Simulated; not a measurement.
Q: The uranium ion U10+ is in [Hg] 6p2. All-electron calculation, non-relativistic Kohn-Sham, PBE, spin-polarised, spherical densities, point nucleus. Program: a radial shooting solver on a logarithmic mesh with Libxc functionals. Open shells are filled with parallel spins first. One electron is removed from 5p, 6s, 5d, 6p in turn, with full relaxation. Which removal costs least, and what does each cost?

A: 6p 146.26 eV; 6s 161.79 eV; 5d 256.30 eV; 5p 344.89 eV. The 6p electron leaves first.

Timing: 5 timed runs behind this needed 0.17 to 0.2 s of wall time each (median 0.18 s), on one thread (processor not recorded).
